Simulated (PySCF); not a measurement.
Al(Cl)(Me)(OSiH3) (CH6AlClOSi), SMILES [SiH3][O][Al]([CH3])[Cl]. Heavy atoms are numbered as in [Al:1]([Cl:2])([CH3:3])[O:7][SiH3:8]. Hydrogens are named by the atom that carries them.

Coordinates come from a B3LYP-D3(BJ)/def2-SVP optimisation. The structure was generated by enumeration; whether it is a known compound was not checked. The values are those of a single conformer.

Computed with PBE/def2-TZVP run with PySCF.

Atomic charges (e), one atom of each kind:

| atom | meta-Löwdin | IAO |
|---|---|---|
| Al1 | … | 1.10 |
| Cl2 | … | -0.35 |
| C3 (CH3) | … | -0.82 |
| H on C3 | 0.14 | 0.17 |
| O7 | -0.81 | -0.86 |
| Si8 (SiH3) | 0.70 | 0.83 |
| H on Si8 | -0.10 | -0.14 |

Q: Fill in the missing entries. (Estimate from the structure and the level; the computed values follow.)

A: 
- Al1, meta-Löwdin: 0.97
- Cl2, meta-Löwdin: -0.33
- C3 (CH3), meta-Löwdin: -0.66
